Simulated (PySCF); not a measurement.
Computed with PBE-D3(BJ)/def2-TZVP // B3LYP-D3(BJ)/def2-TZVP run with PySCF. Isolated molecules, 0 K electronic values unless said otherwise. One relaxed conformer stands for a flexible species; it need not be the lowest. 

Reference species (SMILES): `C(O)=C=C` (neutral, multiplicity 1).

```json
{
  "HOMO": "-5.33 eV"
}
```

Changed species: `C(#C)OC`.

Task: Give the shifts of the HOMO.

Result: the HOMO falls by 0.42 eV, to -5.75 eV.
